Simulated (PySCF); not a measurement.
**Spin states of AlAt⁺**

Unrestricted PBE0; PySCF, scalar-relativistic core potentials, basis sets Al def2-SVPD, At def2-SVPD with ECP60. Outer shells of the fragments: Al+ 3s2; At 5d10 6s2 6p5.

Followed along the bond (rough minima from three points):

```json
{"2Ms+1": "2", "unpaired": "σ ↑", "⟨S²⟩ at the start": "0.76", "R at minimum (Å)": "2.52", "Te (eV)": "0.00"}
{"2Ms+1": "2", "unpaired": "π ↑", "⟨S²⟩ at the start": "0.75", "R at minimum (Å)": "3.17", "Te (eV)": "0.47"}
{"2Ms+1": "4", "unpaired": "σ ↑, π ↑↑", "⟨S²⟩ at the start": "3.75", "R at minimum (Å)": "2.81", "Te (eV)": "3.40"}
```

Solutions found at the starting distance of 2.720 Å, counted from the lowest of them; the search is not exhaustive and high or unbound solutions are not listed, so other states can lie among these:

```tsv
2Ms+1	unpaired	term	E (eV)	⟨S²⟩	⟨Lz²⟩	μ (D)
2	σ ↑	²Σ⁺	0.00	0.76	0.00	-8.52
2	π ↑	²Π	0.60	0.75	1.00	-4.82
4	σ ↑, π ↑↑	mixed	3.25	3.75	2.01	-4.13
4	σ ↑, π ↑↑	mixed	3.40	3.75	2.01	-4.10
2	σ ↑, π ↑↓	mixed	3.51	1.75	2.01	-4.20
4	σ ↑↑, π ↑	⁴Π	5.00	3.75	1.01	-4.74
```

A term symbol is given only where ⟨S²⟩ and ⟨Lz²⟩ are close to those of a pure state; real π, δ and φ orbitals otherwise mix terms. A positive dipole points towards At; it is taken about the centre of mass and depends on that origin.

Task: Compare the gap between the two lowest followed solutions at the starting distance with the gap between their minima.

Result: At PBE0 the second solution (doublet, unpaired electrons π ↑) lies +0.60 eV from the first (doublet, unpaired electrons σ ↑) at 2.720 Å and +0.47 eV at the minima; the two curves relax by different amounts, since their minima lie near 3.17 and 2.52 Å.

These are scalar-relativistic numbers at best; spin–orbit coupling would shift them, the dissociation energy most. Counting both spins, an empty level lies below a filled one in some of these solutions, because spin and occupation are held.

Run time: the PySCF run behind this (2 atoms in its input) needed 14 s (wall time) on one thread of Intel Xeon 6975P-C (Granite Rapids). The host was shared with other jobs.
